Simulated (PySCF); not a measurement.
Isomers of C6H8N2.

All values: CAM-B3LYP/def2-SVPD (PySCF) at GFN2-xTB geometries, gas phase, one conformer each. Core orbitals are frozen in the response; Δα² is half the sum of the squared differences of the principal polarisabilities.

(1) Rank by HOMO energy, highest first.
A. `[CH2:1]=[CH:2][CH2:3][n:4]1[cH:5][cH:6][n:7][cH:8]1` with C1–C2–C3–N4 -124°, C2–C3–N4–C5 -95° (1-allylimidazole)
B. `[CH3:1][CH2:2][c:3]1[n:4][cH:5][cH:6][cH:7][n:8]1` with C1–C2–C3–N4 93°
C. `[CH2:1]=[CH:2][c:3]1[cH:4][n:5][nH:6][c:7]1[CH3:8]` with C1–C2–C3–C4 0°
D. `[CH:1]#[C:2][C@H:3]([C:4]#[N:5])[CH2:6][CH2:7][NH2:8]` with C2–C3–C6–C7 -172°, C3–C6–C7–N8 60°, C6–C7–N8–H 69° and -172°
E. `[CH3:1][NH:2][c:3]1[cH:4][cH:5][n:6][cH:7][cH:8]1` with C1–N2–C3–C4 -168°
F. `[CH2:1]=[CH:2][c:3]1[n:4][cH:5][cH:6][n:7]1[CH3:8]` with C1–C2–C3–N4 0°

(2) Rank by HOMO–LUMO gap, lowest first.
A. `[CH2:1]=[CH:2][C:3]([CH:4]=[CH2:5])=[N:6][N:7]=[CH2:8]` with C1–C2–C3–C4 -175°, C2–C3–C4–C5 12°, C3–N6–N7–C8 104°
B. `Cc1cnncc1C`
C. `[CH2:1]=[CH:2][c:3]1[cH:4][n:5][nH:6][c:7]1[CH3:8]` with C1–C2–C3–C4 0°
D. `[CH:1]#[C:2][C@H:3]([C:4]#[N:5])[CH2:6][CH2:7][NH2:8]` with C2–C3–C6–C7 -172°, C3–C6–C7–N8 60°, C6–C7–N8–H 69° and -172°
E. `[CH2:1]=[CH:2]/[CH:3]=[N:4]\[N:5]=[CH:6]\[CH:7]=[CH2:8]` with C1–C2–C3–N4 -178°, C3–N4–N5–C6 105°, N5–C6–C7–C8 178°
F. `[CH3:1][CH2:2][c:3]1[cH:4][n:5][cH:6][cH:7][n:8]1` with C1–C2–C3–C4 85°

(3) Rank by dipole moment, highest first.
A. `Cc1ccnnc1C`
B. `[CH2:1]=[CH:2][c:3]1[n:4][cH:5][cH:6][n:7]1[CH3:8]` with C1–C2–C3–N4 0°
C. `[CH3:1][NH:2][c:3]1[cH:4][cH:5][cH:6][cH:7][n:8]1` with C1–N2–C3–C4 14°
D. `[CH2:1]=[CH:2][CH2:3][n:4]1[cH:5][cH:6][n:7][cH:8]1` with C1–C2–C3–N4 -124°, C2–C3–N4–C5 -95° (1-allylimidazole)
E. `[CH3:1][NH:2][c:3]1[cH:4][cH:5][n:6][cH:7][cH:8]1` with C1–N2–C3–C4 -168°
F. `[CH2:1]=[CH:2][c:3]1[cH:4][n:5][nH:6][c:7]1[CH3:8]` with C1–C2–C3–C4 0°

## Answers

(1) F (-7.25 eV), C (-7.45 eV), E (-7.59 eV), A (-7.89 eV), B (-8.68 eV), D (-8.86 eV).

(2) A (6.86 eV), E (7.35 eV), B (7.82 eV), C (8.16 eV), F (8.33 eV), D (9.90 eV).

(3) A (4.62 D), E (4.39 D), D (4.13 D), B (3.91 D), F (2.93 D), C (1.96 D).

All values together:

| SMILES | μ (D) | HOMO (eV) | LUMO (eV) | α (Å³) | Δα (Å³) |
| --- | --- | --- | --- | --- | --- |
| C=C/C=N\N=C\C=C | 1.73 | -7.68 | -0.33 | 16.64 | 18.60 |
| C=CC(C=C)=NN=C | 1.53 | -7.43 | -0.56 | 15.11 | 11.01 |
| Cc1cnncc1C | 5.21 | -7.86 | -0.04 | 11.96 | 6.08 |
| CNc1ccncc1 | 4.39 | -7.59 | 0.85 | 12.57 | 7.63 |
| C#C[C@H](C#N)CCN | 4.69 | -8.86 | 1.04 | 11.85 | 4.10 |
| C=Cc1cn[nH]c1C | 2.93 | -7.45 | 0.71 | 12.71 | 8.21 |
| C=CCn1ccnc1 | 4.13 | -7.89 | 0.82 | 12.07 | 5.81 |
| CCc1cnccn1 | 0.69 | -8.60 | -0.27 | 12.06 | 6.24 |
| CNc1ccccn1 | 1.96 | -7.19 | 0.59 | 12.76 | 8.28 |
| C=Cc1nccn1C | 3.91 | -7.25 | 0.26 | 12.96 | 8.64 |
| CCc1ncccn1 | 1.72 | -8.68 | -0.06 | 11.94 | 5.84 |
| Cc1ccnnc1C | 4.62 | -7.86 | -0.04 | 12.03 | 6.33 |

Conformers: `[CH2:1]=[CH:2]/[CH:3]=[N:4]\[N:5]=[CH:6]\[CH:7]=[CH2:8]` with C1–C2–C3–N4 -178°, C3–N4–N5–C6 105°, N5–C6–C7–C8 178°; `[CH2:1]=[CH:2][C:3]([CH:4]=[CH2:5])=[N:6][N:7]=[CH2:8]` with C1–C2–C3–C4 -175°, C2–C3–C4–C5 12°, C3–N6–N7–C8 104°; `[CH3:1][NH:2][c:3]1[cH:4][cH:5][n:6][cH:7][cH:8]1` with C1–N2–C3–C4 -168°; `[CH:1]#[C:2][C@H:3]([C:4]#[N:5])[CH2:6][CH2:7][NH2:8]` with C2–C3–C6–C7 -172°, C3–C6–C7–N8 60°, C6–C7–N8–H 69° and -172°; `[CH2:1]=[CH:2][c:3]1[cH:4][n:5][nH:6][c:7]1[CH3:8]` with C1–C2–C3–C4 0°; `[CH2:1]=[CH:2][CH2:3][n:4]1[cH:5][cH:6][n:7][cH:8]1` with C1–C2–C3–N4 -124°, C2–C3–N4–C5 -95°; `[CH3:1][CH2:2][c:3]1[cH:4][n:5][cH:6][cH:7][n:8]1` with C1–C2–C3–C4 85°; `[CH3:1][NH:2][c:3]1[cH:4][cH:5][cH:6][cH:7][n:8]1` with C1–N2–C3–C4 14°; `[CH2:1]=[CH:2][c:3]1[n:4][cH:5][cH:6][n:7]1[CH3:8]` with C1–C2–C3–N4 0°; `[CH3:1][CH2:2][c:3]1[n:4][cH:5][cH:6][cH:7][n:8]1` with C1–C2–C3–N4 93°.

Timing: 12 timed runs behind this (TDDFT CAM-B3LYP/def2-SVPD; inputs of 16 atoms) needed 36 to 92 s of wall time each (median 53 s), on one thread of various Arm Neoverse and Intel Xeon processors (where recorded). Some hosts were shared with other jobs, which can slow a run.
